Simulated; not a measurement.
Redistribution: CBrF3 + C4H5F → CHBrF2 + C4H4F2

Gas-phase species: CBrF3 (bromofluoroform) `FC(F)(F)Br`, singlet; C4H5F `FC1C=CC1`, singlet; CHBrF2 `FC(F)Br`, singlet; C4H4F2 `FC1C=CC1F`, singlet. The partners trade F for H; both sit on C, so the bond types are kept.

Shapes, held fixed at every level: PBE0-D4/def2-TZVP. Programs: an electronic-structure code. The zero-point and thermal change to 298 K, harmonic and unscaled (PBE0-D4/def2-TZVP), is +2.6 kJ/mol.

| level | kind | ΔH(298 K) (kJ/mol) | less CCSD(T)/def2-TZVPP |
| --- | --- | --- | --- |
| HF/def2-SVP | Hartree–Fock | +31.4 | +3.2 |
| HF/def2-TZVPP | Hartree–Fock | +23.9 | -4.3 |
| SPW92/def2-TZVPP | LDA | +36.4 | +8.2 |
| PBE-D4/def2-TZVPP | GGA | +26.8 | -1.4 |
| wB97M-V/def2-TZVPP | range-separated hybrid | +30.3 | +2.1 |
| CCSD/def2-SVP | coupled cluster or CI | +41.4 | +13.2 |
| CCSD(T)/def2-TZVPP | coupled cluster or CI | +28.2 | 0.0 |

The highest level, CCSD(T)/def2-TZVPP, gives ΔH(298 K) = +28.2 kJ/mol; the levels span +23.9 to +41.4. The column of differences is taken from that level and isn't an error. No measured value is set beside it here. Relativity is left out for Br. Outer-core shells of Br are correlated, in sets that cover them unevenly.

Cost: 24 timed runs behind this (inputs of 5 to 10 atoms) needed 0.6 s to 3.6 min of wall time each (median 5.5 s), on 2 to 4 threads of various Arm Neoverse and Intel Xeon processors (where recorded). Some hosts were shared, and the program was a development build.
